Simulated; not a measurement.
Start from `CC(F)(F)[SiH2]F` and change one atom or group to get `CC(F)(F)[SeH]`.

PBE0-D4/def2-TZVP geometries, multiplicity 1. Each molecule was computed in one conformer, which needn't be the lowest.

Scalar relativity is left out up to krypton. Spin–orbit coupling is left out; it splits and shifts lone-pair levels of the heavy atoms by tenths of an eV.

```tsv
property	`CC(F)(F)[SiH2]F`
size of the dipole moment (B3LYP/def2-TZVPP) / D	1.58
LUMO energy (ωB97M-V/def2-TZVPP) / eV	1.60
HOMO energy (PBE0/def2-TZVPP) / eV	-8.68
HOMO–LUMO gap (B3LYP/def2-TZVPP) / eV	8.10
LUMO energy (B3LYP/def2-TZVPP) / eV	-0.40
HOMO–LUMO gap (PBE/def2-TZVPP) / eV	6.07
```

Problem. Give the same properties after the change, and the shifts. (An estimate is asked.)

Solution. Computed: 
```tsv
property	`CC(F)(F)[SeH]`	shift
size of the dipole moment (B3LYP/def2-TZVPP) / D	2.25	0.67
LUMO energy (ωB97M-V/def2-TZVPP) / eV	1.49	-0.11
HOMO energy (PBE0/def2-TZVPP) / eV	-7.15	1.53
HOMO–LUMO gap (B3LYP/def2-TZVPP) / eV	6.18	-1.92
LUMO energy (B3LYP/def2-TZVPP) / eV	-0.74	-0.34
HOMO–LUMO gap (PBE/def2-TZVPP) / eV	4.56	-1.51
```

With PBE0 the HOMO rises by 1.53 eV and the LUMO falls by 0.31 eV, so the gap narrows by about 1.84 eV. PBE moves the HOMO by 1.21 eV and ωB97M-V by 1.60 eV. Dipoles are sizes alone; their direction can turn.

B3LYP here is the variant with VWN-RPA as its local correlation; programs differ in this.

Positive LUMOs are unbound, so they and the gaps depend on the basis.

Wall times of runs on species here (9 to 11 atoms): PBE0-D4/def2-TZVPP single point (2 runs), 2 to 3.5 s each; B97M-V/def2-TZVPP single point, 3.9 s; wB97M-V/def2-TZVPP single point (2 runs), 6 to 13 s each; PBE0-D4/def2-TZVP relaxation (2 runs), 19 to 27 s each; PBE0-D4/def2-TZVP vibrational analysis, 83 s. They ran on 4 threads of Arm Neoverse V1 or Intel Xeon Platinum 8581C. The hosts were shared with other jobs. The program was a development build.
